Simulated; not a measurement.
Steps of a relaxation of CH5BClFGe with RKS PBE0-D4/def2-TZVP.

```sh
$ dft run in.yaml --threads 4 --pin off --events-out ev --progress --plain --max-ram 10444MiB
```

```yaml
crystal:
  periodic: [false, false, false]
  atoms:
    - {symbol: B, position_ang: [-1.149723, 1.523091, 0.462668]}
    - {symbol: Ge, position_ang: [-0.017866, -0.181923, 0.581906]}
    - {symbol: C, position_ang: [0.640979, -1.452092, -0.752384]}
    - {symbol: F, position_ang: [1.069505, -0.426994, 1.949417]}
    - {symbol: Cl, position_ang: [0.578123, 2.023040, -0.393676]}
    - {symbol: H, position_ang: [-2.028925, 1.448898, -0.370693]}
    - {symbol: H, position_ang: [-1.296720, 2.102889, 1.516004]}
    - {symbol: H, position_ang: [0.271883, -1.160382, -1.753647]}
    - {symbol: H, position_ang: [0.268222, -2.465171, -0.500837]}
    - {symbol: H, position_ang: [1.747620, -1.462356, -0.735757]}
basis:
  gaussian: {orbitals: def2-TZVP}
hamiltonian: {xc: pbe0, dispersion: d4}
relax: {f_tol: 0.005, max_steps: 150}
```

Positions (Å) and forces (eV/Å) along the path, 11 of 11 steps:

```xyz
10
step=1 energy=-73540.6183 eV
B    -1.150    1.523    0.463   -0.239    0.100    0.079
Ge   -0.018   -0.182    0.582    0.569    0.033    0.109
C     0.641   -1.452   -0.752    0.077   -0.193   -0.081
F     1.070   -0.427    1.949   -0.426    0.092   -0.538
Cl    0.578    2.023   -0.394   -0.247   -0.261    0.202
H    -2.029    1.449   -0.371    0.369    0.065    0.304
H    -1.297    2.103    1.516    0.090   -0.206   -0.434
H     0.272   -1.160   -1.754    0.179   -0.141    0.496
H     0.268   -2.465   -0.501    0.186    0.488   -0.131
H     1.748   -1.462   -0.736   -0.556    0.023   -0.006
10
step=2 energy=-73540.6624 eV
B    -1.156    1.515    0.469   -0.082   -0.029    0.010
Ge   -0.012   -0.176    0.561    0.192    0.065    0.120
C     0.642   -1.453   -0.749    0.002   -0.023   -0.022
F     1.054   -0.431    1.926   -0.188    0.071   -0.257
Cl    0.566    2.008   -0.378    0.006   -0.122    0.056
H    -2.016    1.468   -0.364    0.098    0.018    0.108
H    -1.288    2.098    1.505    0.016   -0.089   -0.111
H     0.271   -1.176   -1.740    0.061   -0.054    0.125
H     0.285   -2.456   -0.491    0.048    0.157   -0.023
H     1.737   -1.450   -0.737   -0.152    0.006   -0.007
10
step=3 energy=-73540.6706 eV
B    -1.159    1.505    0.468   -0.072   -0.080    0.040
Ge   -0.016   -0.172    0.552    0.053    0.056   -0.039
C     0.637   -1.447   -0.748   -0.019    0.001    0.026
F     1.061   -0.394    1.898   -0.013   -0.013    0.022
Cl    0.579    1.980   -0.359    0.048    0.024   -0.018
H    -2.009    1.478   -0.365   -0.019    0.022   -0.028
H    -1.290    2.067    1.507    0.006    0.045    0.030
H     0.279   -1.181   -1.741   -0.024    0.006   -0.033
H     0.275   -2.440   -0.484   -0.010   -0.062    0.001
H     1.726   -1.448   -0.727    0.051    0.000    0.000
10
step=4 energy=-73540.6722 eV
B    -1.161    1.505    0.471   -0.076   -0.071    0.037
Ge   -0.009   -0.166    0.545   -0.037    0.024   -0.012
C     0.640   -1.450   -0.749    0.000    0.011    0.010
F     1.047   -0.403    1.906    0.013    0.000    0.005
Cl    0.577    1.986   -0.357    0.096    0.031   -0.035
H    -2.011    1.488   -0.364   -0.008    0.011   -0.012
H    -1.288    2.072    1.509    0.003    0.011    0.015
H     0.271   -1.194   -1.742   -0.007    0.002   -0.012
H     0.287   -2.445   -0.476   -0.003   -0.015    0.011
H     1.730   -1.444   -0.739    0.020   -0.004   -0.007
10
step=5 energy=-73540.6733 eV
B    -1.174    1.497    0.477    0.111   -0.029    0.004
Ge   -0.009   -0.161    0.541    0.032    0.041   -0.036
C     0.640   -1.449   -0.750   -0.014    0.009    0.022
F     1.043   -0.400    1.903   -0.002    0.000    0.009
Cl    0.592    1.983   -0.356   -0.027   -0.036    0.030
H    -2.009    1.493   -0.369   -0.073    0.014   -0.044
H    -1.287    2.070    1.512   -0.026    0.019    0.029
H     0.266   -1.200   -1.742   -0.012    0.005   -0.023
H     0.292   -2.444   -0.469   -0.008   -0.028    0.009
H     1.729   -1.440   -0.744    0.020    0.006    0.000
10
step=6 energy=-73540.6740 eV
B    -1.173    1.498    0.476    0.037   -0.022    0.003
Ge   -0.005   -0.158    0.536   -0.017    0.007   -0.020
C     0.641   -1.451   -0.751   -0.002    0.003    0.005
F     1.038   -0.401    1.905    0.010    0.003    0.006
Cl    0.594    1.984   -0.351    0.006   -0.003    0.010
H    -2.010    1.501   -0.370   -0.023    0.004   -0.011
H    -1.290    2.067    1.514   -0.009    0.006    0.005
H     0.260   -1.208   -1.743   -0.001    0.000   -0.001
H     0.298   -2.446   -0.463    0.001    0.002    0.006
H     1.731   -1.437   -0.752   -0.001    0.001   -0.004
10
step=7 energy=-73540.6742 eV
B    -1.172    1.498    0.474    0.036   -0.023    0.013
Ge   -0.006   -0.159    0.539   -0.016    0.003   -0.039
C     0.640   -1.450   -0.752   -0.021    0.010    0.028
F     1.036   -0.405    1.907    0.010   -0.001    0.015
Cl    0.602    1.982   -0.339    0.005    0.004    0.001
H    -2.003    1.504   -0.379   -0.019    0.002   -0.010
H    -1.296    2.068    1.512   -0.009    0.004    0.004
H     0.242   -1.217   -1.738   -0.004    0.002   -0.016
H     0.313   -2.448   -0.454   -0.002   -0.005    0.006
H     1.729   -1.424   -0.767    0.019    0.003   -0.002
10
step=8 energy=-73540.6743 eV
B    -1.171    1.498    0.473    0.009   -0.008    0.009
Ge   -0.005   -0.157    0.536   -0.013   -0.006   -0.022
C     0.639   -1.451   -0.752   -0.012    0.005    0.015
F     1.032   -0.408    1.909    0.006   -0.002    0.006
Cl    0.609    1.984   -0.330   -0.001    0.004   -0.002
H    -1.999    1.508   -0.384    0.002    0.001    0.001
H    -1.301    2.066    1.511   -0.002   -0.001   -0.005
H     0.229   -1.227   -1.737    0.004   -0.002    0.001
H     0.323   -2.449   -0.444    0.003    0.010    0.000
H     1.728   -1.415   -0.780    0.002    0.000   -0.003
10
step=9 energy=-73540.6744 eV
B    -1.171    1.498    0.473   -0.003    0.006    0.002
Ge   -0.005   -0.157    0.535   -0.005   -0.006   -0.010
C     0.638   -1.451   -0.753   -0.004    0.002    0.003
F     1.030   -0.409    1.908    0.002   -0.001    0.002
Cl    0.611    1.986   -0.326    0.003    0.001   -0.002
H    -1.997    1.511   -0.386    0.003   -0.003    0.005
H    -1.303    2.064    1.512    0.000   -0.003   -0.003
H     0.224   -1.232   -1.737    0.005   -0.003    0.006
H     0.328   -2.449   -0.440    0.004    0.008   -0.002
H     1.727   -1.411   -0.784   -0.005   -0.001   -0.001
10
step=10 energy=-73540.6744 eV
B    -1.170    1.499    0.473   -0.007    0.001   -0.001
Ge   -0.007   -0.157    0.533    0.002   -0.004    0.002
C     0.638   -1.450   -0.753    0.001   -0.001   -0.004
F     1.027   -0.412    1.908    0.000   -0.001    0.000
Cl    0.613    1.986   -0.325   -0.005    0.001    0.001
H    -1.995    1.511   -0.386    0.004    0.003    0.000
H    -1.304    2.064    1.512    0.004    0.002   -0.001
H     0.221   -1.236   -1.736    0.003   -0.002    0.004
H     0.332   -2.449   -0.436    0.002    0.002   -0.002
H     1.727   -1.407   -0.788   -0.004    0.000    0.001
10
step=11 energy=-73540.6744 eV
B    -1.170    1.499    0.473   -0.001    0.002   -0.002
Ge   -0.007   -0.158    0.533   -0.001    0.001    0.002
C     0.638   -1.450   -0.753    0.001   -0.001   -0.003
F     1.026   -0.413    1.908    0.000    0.000    0.000
Cl    0.612    1.986   -0.325    0.000   -0.001    0.000
H    -1.995    1.513   -0.386    0.000    0.000    0.000
H    -1.303    2.064    1.512    0.001   -0.001    0.002
H     0.220   -1.238   -1.736    0.001   -0.001    0.001
H     0.335   -2.449   -0.435    0.001    0.000    0.000
H     1.727   -1.405   -0.789   -0.001    0.000    0.001
```

Hardware: 4 threads of an Arm Neoverse V2 on a shared host. Wall time 40 s, peak host memory 0.67 GiB.
